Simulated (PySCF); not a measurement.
## Electron correlation in Pa⁷³⁺ (protactinium, charge +73)

[Ar], closed-shell 1S. Computed with PySCF 2.14 in an even-tempered Gaussian basis (17 s from 25 bohr⁻², ratio 2.5; 13 p from 32 bohr⁻², ratio 2.5; 4 d from 130 bohr⁻², ratio 2.7; 4 f from 190 bohr⁻², ratio 2.7), with scalar relativity by spin-free X2C-1e. Frozen: 1s2; 16 electrons correlated; the 19 highest virtual orbitals of each spin left out.

```json
{"level": "CCSD", "correlation energy (mhartree)": "-739.55"}
{"level": "(T)", "correlation energy (mhartree)": "-0.43"}
{"level": "CCSD(T)", "correlation energy (mhartree)": "-739.98"}
```

Diagnostics: T1 = 9.9e-05, D1 = 0.0002, largest double amplitude 0.009.

Q: Is a single reference adequate?

A: Yes, within this model without spin-orbit coupling: T1 lies below 0.03 and no double amplitude reaches 0.07.

At this charge the one-electron X2C treatment keeps the bare 1/r₁₂, with no two-electron picture change or Breit term. The effect here is smaller than on the frozen 1s shell; and a scalar Hamiltonian misses the large spin-orbit splitting of the p shells, which matters for ns² → np² pairs.
